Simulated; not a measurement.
A set of 12 reactions (hydrogenolysis), with CCSD(T)/CBS values in kJ/mol:

```json
{"reaction": "`C=CC[SiH](F)F` + H₂ → `C=CC[SiH2]F` + H–F", "ΔE": "136.0"}
{"reaction": "`BrC1BO1` + H₂ → `B1CO1` + HBr", "ΔE": "-70.2"}
{"reaction": "`BNC(C)O` + H₂ → `BNCO` + CH₄", "ΔE": "-47.9"}
{"reaction": "`C[Se][In]([F])[F]` + H₂ → `[F][In]([F])[SeH]` + CH₄", "ΔE": "-74.1"}
{"reaction": "`B/C=C(/O)F` + H₂ → `B/C=C/O` + H–F", "ΔE": "-83.5"}
{"reaction": "`[F][Zn][Br]` + H₂ → `[F][ZnH]` + HBr", "ΔE": "117.6"}
{"reaction": "`C/C(O)=[N]\\[AlH2]` + H₂ → `[AlH3]` + `CC(=N)O`", "ΔE": "75.6"}
{"reaction": "`CO[Si](C)(O)F` + H₂ → `CO[SiH](O)F` + CH₄", "ΔE": "-14.0"}
{"reaction": "`[Li][O][Si](C)(C)C` + H₂ → `C[SiH](C)C` + `[Li][OH]`", "ΔE": "119.8"}
{"reaction": "`CCCCC(C)(C)C` + H₂ → `CCCCC(C)C` + CH₄", "ΔE": "-59.8"}
{"reaction": "`CO[Si](N)(F)F` + H₂ → `CO[SiH](N)F` + H–F", "ΔE": "139.1"}
{"reaction": "`[NH2][Ge][Br]` + H₂ → `[NH2][GeH]` + HBr", "ΔE": "125.7"}
```

Computed with an electronic-structure code on PBE0-D4/def2-TZVP structures; ΔE is electronic, products minus reactants. CCSD(T)/CBS is the MP2 limit (def2-TZVPP, def2-QZVPP) plus CCSD(T) − MP2 in def2-TZVPP, frozen cores. This one scheme is used for every species. Double bonds are as drawn, so ΔE can hold a change between cis and trans. DFT in def2-TZVPP. B3LYP here is the variant with VWN-RPA as its local correlation; programs differ in this. def2 core potentials past Kr. For Br, Ge, In, Li, Se outer-core shells are correlated without core-valence functions, which leaves a few kJ/mol of doubt a bond. Scalar relativity is left out up to krypton. One conformer a species, not always the lowest.

Q: Give the mean, mean absolute and largest difference (level minus CCSD(T)/CBS, kJ/mol) for: r2SCAN-D4, PBE0-D4, B3LYP-D4, ωB97X-V, ωB97M-V, B2PLYP, PBE, PBE0, B3LYP, HF/def2-TZVPP, SCS-MP2/def2-TZVPP, CCSD(T)/def2-TZVPP, HF/def2-QZVPP, HF/CBS(def2). (An estimate is asked.)

A: The calculation gave: 
```json
{"level": "r2SCAN-D4", "mean": "4.1", "mean absolute": "7.5", "largest": "24.5"}
{"level": "PBE0-D4", "mean": "-2.6", "mean absolute": "5.5", "largest": "13.3"}
{"level": "B3LYP-D4", "mean": "-0.3", "mean absolute": "5.7", "largest": "-15.9"}
{"level": "ωB97X-V", "mean": "-1.3", "mean absolute": "4.9", "largest": "18.5"}
{"level": "ωB97M-V", "mean": "-0.2", "mean absolute": "4.5", "largest": "16.6"}
{"level": "B2PLYP", "mean": "-3.4", "mean absolute": "6.0", "largest": "-13.7"}
{"level": "PBE", "mean": "-5.1", "mean absolute": "9.2", "largest": "-22.5"}
{"level": "PBE0", "mean": "-6.6", "mean absolute": "8.7", "largest": "-15.3"}
{"level": "B3LYP", "mean": "-7.6", "mean absolute": "9.9", "largest": "-24.1"}
{"level": "HF/def2-TZVPP", "mean": "-12.6", "mean absolute": "15.1", "largest": "-32.9"}
{"level": "SCS-MP2/def2-TZVPP", "mean": "-1.0", "mean absolute": "2.7", "largest": "-11.2"}
{"level": "CCSD(T)/def2-TZVPP", "mean": "-2.2", "mean absolute": "3.3", "largest": "-14.9"}
{"level": "HF/def2-QZVPP", "mean": "-12.0", "mean absolute": "15.8", "largest": "-32.9"}
{"level": "HF/CBS(def2)", "mean": "-11.9", "mean absolute": "15.9", "largest": "-32.9"}
```

The largest T1 diagnostic in the set is 0.018, for `[F][ZnH]` (customary mark 0.02).

CCSD(T)/CBS is a level of theory with its own doubt, and the functionals carry their triple-zeta basis error, so these figures describe this set and don't rank the functionals.

Wall times of runs on species here (2 to 26 atoms): PBE0-D4/def2-TZVPP single point (30 runs), 0.05 to 11 s each on 2 to 6 threads, plus one NVIDIA H100 GPU for 4 of the runs; r2SCAN-D4/def2-TZVPP single point (30 runs), 0.2 to 20 s each on 2 to 6 threads, plus one NVIDIA H100 GPU for 4 of the runs; wB97X-V/def2-TZVPP single point (30 runs), 0.15 to 30 s each on 2 to 6 threads, plus one NVIDIA H100 GPU for 4 of the runs; wB97M-V/def2-TZVPP single point (30 runs), 0.15 to 37 s each on 2 to 6 threads, plus one NVIDIA H100 GPU for 4 of the runs; PBE0-D4/def2-TZVP relaxation (30 runs), 0.15 s to 2.1 min each on 2 to 6 threads, plus one NVIDIA H100 GPU for 5 of the runs; PBE0-D4/def2-TZVP vibrational analysis (24 runs), 0.15 s to 5.9 min each on 2 to 4 threads, plus one NVIDIA H100 GPU for 2 of the runs. They ran on various AMD EPYC, Arm Neoverse and Intel Xeon processors (where recorded). Some hosts and some GPUs were shared, so the times are rough. The program was a development build.
